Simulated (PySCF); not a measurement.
**1,1,1-trichloro-3,3,3-trifluoropropane, C3H2Cl3F3**

Molfile (atoms numbered from 1):
```
C3H2Cl3F3
     RDKit          3D

 11 10  0  0  0  0  0  0  0  0999 V2000
   -1.4524   -0.3583    1.4230 F   0  0  0  0  0  0  0  0  0  0  0  0
   -1.2391   -0.5410    0.1238 C   0  0  0  0  0  0  0  0  0  0  0  0
   -1.6747   -1.7675   -0.1884 F   0  0  0  0  0  0  0  0  0  0  0  0
   -1.9920    0.3303   -0.5413 F   0  0  0  0  0  0  0  0  0  0  0  0
    0.2288   -0.4614   -0.2567 C   0  0  0  0  0  0  0  0  0  0  0  0
    1.0115    0.8080    0.0500 C   0  0  0  0  0  0  0  0  0  0  0  0
    2.6661    0.5620   -0.5814 Cl  0  0  0  0  0  0  0  0  0  0  0  0
    0.3027    2.2237   -0.7502 Cl  0  0  0  0  0  0  0  0  0  0  0  0
    1.1116    1.1050    1.7966 Cl  0  0  0  0  0  0  0  0  0  0  0  0
    0.2870   -0.6361   -1.3403 H   0  0  0  0  0  0  0  0  0  0  0  0
    0.7392   -1.2951    0.2458 H   0  0  0  0  0  0  0  0  0  0  0  0
  1  2  1  0
  2  3  1  0
  2  4  1  0
  2  5  1  0
  5  6  1  0
  6  7  1  0
  6  8  1  0
  6  9  1  0
  5 10  1  0
  5 11  1  0
M  END
```

Theory: quadratic response CAM-B3LYP/aug-cc-pVDZ first hyperpolarisability, Taylor convention, gas phase in PySCF 2.14.0. Geometry: PBE0-D3(BJ)/def2-SVP.

Give the tensor of the second harmonic β(−2ω;ω,ω) at 1907 nm in the axes of these coordinates.

In au, Taylor convention; rows are the first index (the induced dipole):
|  | xx | yy | zz | xy | xz | yz |
| --- | --- | --- | --- | --- | --- | --- |
| x | -61.7 | -37.8 | -20.5 | -13.3 | -2.3 | +1.1 |
| y | -13.3 | -20.6 | +2.7 | -37.8 | +1.0 | -5.1 |
| z | -2.3 | -5.1 | +28.3 | +1.1 | -20.5 | +2.7 |

Norm of βᵢ = ⅓ Σⱼ (βᵢⱼⱼ + βⱼᵢⱼ + βⱼⱼᵢ): 125.8 au, hyper-Rayleigh value 47.7 au.

Time and hardware: the PySCF run behind this (11 atoms in its input) took 54 s (wall time) on one thread of Arm Neoverse V1, with a peak memory of 1 GiB. The host was shared with other jobs, which can slow a run.
